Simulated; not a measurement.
Species: C5H12O2 with the pieces (SMILES) CC(C)(CO)CO (charge 0, multiplicity 1).

Computed with B3LYP-D3(BJ)/def2-SVP. No frequencies were computed at this level.

Input:
```yaml
crystal:
  periodic: [false, false, false]
  atoms:
    - { symbol: O, position_ang: [-0.966744, 2.090289, -0.086118] }
    - { symbol: C, position_ang: [-1.020492, 0.895121, 0.664132] }
    - { symbol: C, position_ang: [-0.101446, -0.162347, 0.034363] }
    - { symbol: C, position_ang: [-0.108465, -1.420553, 0.902096] }
    - { symbol: C, position_ang: [-0.584859, -0.491468, -1.377991] }
    - { symbol: C, position_ang: [1.32335, 0.407722, -0.035762] }
    - { symbol: O, position_ang: [2.196335, -0.559295, -0.581448] }
    - { symbol: H, position_ang: [-1.595236, 2.71693, 0.285571] }
    - { symbol: H, position_ang: [-2.046599, 0.502429, 0.686528] }
    - { symbol: H, position_ang: [-0.702864, 1.085526, 1.700536] }
    - { symbol: H, position_ang: [-1.104817, -1.854719, 0.939081] }
    - { symbol: H, position_ang: [0.57897, -2.147532, 0.480325] }
    - { symbol: H, position_ang: [0.208886, -1.190837, 1.917165] }
    - { symbol: H, position_ang: [0.126766, -1.15611, -1.858907] }
    - { symbol: H, position_ang: [-0.668094, 0.422571, -1.959877] }
    - { symbol: H, position_ang: [-1.557501, -0.976815, -1.343539] }
    - { symbol: H, position_ang: [1.651512, 0.686218, 0.977237] }
    - { symbol: H, position_ang: [1.306837, 1.312515, -0.655138] }
    - { symbol: H, position_ang: [3.064359, -0.159845, -0.688254] }
basis:
  gaussian: { orbitals: def2-svp }
hamiltonian:
  xc: b3lyp
  dispersion: d3bj
relax:
  max_steps: 150
```

Output:

```
Functional definition: B3LYP
1787 factors; integrals over basis functions are off by at most 3.0e-4 eV
mean field evaluation 1: about -9454.8268 eV, gradient 7.6e1 eV
mean field evaluation 2: about -9446.0004 eV, gradient 1.0e2 eV
mean field evaluation 4: about -9467.6672 eV, gradient 3.8e0 eV
mean field evaluation 8: about -9467.7307 eV, gradient 3.0e-2 eV
mean field evaluation 16: about -9467.7307 eV, gradient 9.4e-6 eV
mean field -9467.73070619 eV, -347.9326859941 hartree, gradient 9.4e-6 eV, S^2 0.000000; 0 other end points of the search recorded, 0 dependent functions left out
reference -9467.73095944 eV, -347.9326953007 hartree; 29, 29 occupied and 129, 129 virtual orbitals, 1787 factors
relax step   1: F+E_penalty+E_count = -9468.46013896 eV  Δ(F+E_penalty+E_count) = +0.000e0 eV  max|allowed force component| = 4.799e-1 eV/Å  Δτ_max = 0.0000 Å  (26 SCF iters, accepted)
these checks for a lower state are left out or cut short: starts, cluster_reference, orbital_swaps, neighbouring_geometries, increment
1787 factors; integrals over basis functions are off by at most 3.1e-4 eV
mean field -9467.76710277 eV, -347.9340235439 hartree, gradient 1.1e-5 eV, S^2 0.000000; 0 other end points of the search recorded, 0 dependent functions left out
reference -9467.76735689 eV, -347.9340328827 hartree; 29, 29 occupied and 129, 129 virtual orbitals, 1787 factors
relax step   2: F+E_penalty+E_count = -9468.49418756 eV  Δ(F+E_penalty+E_count) = -3.405e-2 eV  max|allowed force component| = 1.433e-1 eV/Å  Δτ_max = 0.0299 Å  (29 SCF iters, accepted)
these checks for a lower state are left out or cut short: starts, cluster_reference, orbital_swaps, neighbouring_geometries, increment
1787 factors; integrals over basis functions are off by at most 3.1e-4 eV
mean field -9467.77164475 eV, -347.9341904586 hartree, gradient 1.1e-5 eV, S^2 0.000000; 0 other end points of the search recorded, 0 dependent functions left out
reference -9467.77189927 eV, -347.9341998120 hartree; 29, 29 occupied and 129, 129 virtual orbitals, 1787 factors
relax step   3: F+E_penalty+E_count = -9468.49716279 eV  Δ(F+E_penalty+E_count) = -2.975e-3 eV  max|allowed force component| = 3.208e-2 eV/Å  Δτ_max = 0.0135 Å  (29 SCF iters, accepted)
these checks for a lower state are left out or cut short: starts, cluster_reference, orbital_swaps, neighbouring_geometries, increment
1787 factors; integrals over basis functions are off by at most 3.1e-4 eV
mean field evaluation 32: about -9467.7357 eV, gradient 6.2e-3 eV
mean field -9467.77161666 eV, -347.9341894262 hartree, gradient 1.1e-5 eV, S^2 0.000000; 0 other end points of the search recorded, 0 dependent functions left out
reference -9467.77187109 eV, -347.9341987763 hartree; 29, 29 occupied and 129, 129 virtual orbitals, 1787 factors
relax step   4: F+E_penalty+E_count = -9468.49727850 eV  Δ(F+E_penalty+E_count) = -1.157e-4 eV  max|allowed force component| = 6.495e-2 eV/Å  Δτ_max = 0.0291 Å  (29 SCF iters, accepted)
these checks for a lower state are left out or cut short: starts, cluster_reference, orbital_swaps, neighbouring_geometries, increment
1787 factors; integrals over basis functions are off by at most 3.1e-4 eV
mean field -9467.77173010 eV, -347.9341935952 hartree, gradient 1.2e-5 eV, S^2 0.000000; 0 other end points of the search recorded, 0 dependent functions left out
reference -9467.77198458 eV, -347.9342029471 hartree; 29, 29 occupied and 129, 129 virtual orbitals, 1787 factors
relax step   5: F+E_penalty+E_count = -9468.49749832 eV  Δ(F+E_penalty+E_count) = -2.198e-4 eV  max|allowed force component| = 2.571e-2 eV/Å  Δτ_max = 0.0053 Å  (23 SCF iters, accepted)
these checks for a lower state are left out or cut short: starts, cluster_reference, orbital_swaps, neighbouring_geometries, increment
1787 factors; integrals over basis functions are off by at most 3.1e-4 eV
mean field -9467.77174795 eV, -347.9341942510 hartree, gradient 1.2e-5 eV, S^2 0.000000; 0 other end points of the search recorded, 0 dependent functions left out
reference -9467.77200241 eV, -347.9342036022 hartree; 29, 29 occupied and 129, 129 virtual orbitals, 1787 factors
relax step   6: F+E_penalty+E_count = -9468.49757151 eV  Δ(F+E_penalty+E_count) = -7.318e-5 eV  max|allowed force component| = 4.418e-3 eV/Å  Δτ_max = 0.0073 Å  (23 SCF iters, accepted)
1787 factors; integrals over basis functions are off by at most 3.1e-4 eV
mean field evaluation 64: about -9467.7717 eV, gradient 3.8e-4 eV
mean field -9467.77174795 eV, -347.9341942510 hartree, gradient 1.2e-5 eV, S^2 0.000000; 1 other end points of the search recorded, 0 dependent functions left out
reference -9467.77200241 eV, -347.9342036022 hartree; 29, 29 occupied and 129, 129 virtual orbitals, 1787 factors
Total energy: -9468.49782596 eV, -347.9608771258 hartree
Atom 0 at    -0.988914     2.083397    -0.106394 Å, force     0.000069    -0.000722     0.001205 eV/Å
Atom 1 at    -1.012633     0.896074     0.663122 Å, force    -0.001881     0.000517    -0.000654 eV/Å
Atom 2 at    -0.094601    -0.155633     0.028286 Å, force    -0.000773     0.002691     0.001283 eV/Å
Atom 3 at    -0.115079    -1.415596     0.905533 Å, force    -0.000618    -0.001073     0.001051 eV/Å
Atom 4 at    -0.578765    -0.487874    -1.391466 Å, force    -0.000239     0.000957    -0.001464 eV/Å
Atom 5 at     1.332267     0.412230    -0.028004 Å, force    -0.000017    -0.002117    -0.001931 eV/Å
Atom 6 at     2.201144    -0.563167    -0.572850 Å, force     0.004418     0.003878    -0.000012 eV/Å
Atom 7 at    -1.602156     2.716070     0.285395 Å, force     0.001744    -0.001014    -0.000453 eV/Å
Atom 8 at    -2.036564     0.474623     0.723796 Å, force     0.000276     0.000002     0.000901 eV/Å
Atom 9 at    -0.676914     1.088100     1.703532 Å, force     0.000314    -0.000238    -0.001093 eV/Å
Atom 10 at    -1.126604    -1.850535     0.950205 Å, force    -0.000096     0.000387    -0.000192 eV/Å
Atom 11 at     0.570404    -2.171274     0.497927 Å, force     0.000304     0.000295    -0.000130 eV/Å
Atom 12 at     0.206022    -1.190585     1.936392 Å, force    -0.000281    -0.000465     0.000240 eV/Å
Atom 13 at     0.126036    -1.173937    -1.881604 Å, force     0.000180    -0.000526     0.000156 eV/Å
Atom 14 at    -0.658424     0.427791    -1.995204 Å, force     0.000442    -0.000736    -0.000073 eV/Å
Atom 15 at    -1.571493    -0.965993    -1.362847 Å, force     0.000653    -0.000027     0.000370 eV/Å
Atom 16 at     1.642992     0.694309     1.000439 Å, force    -0.000295     0.000644    -0.001000 eV/Å
Atom 17 at     1.321908     1.336107    -0.633493 Å, force    -0.000761    -0.000082     0.001932 eV/Å
Atom 18 at     3.061272    -0.154309    -0.722766 Å, force    -0.003438    -0.002371    -0.000137 eV/Å
Dipole moment:    -0.047685     0.303919     0.253749 e Å
```

Cost: roughly 80 core-seconds.
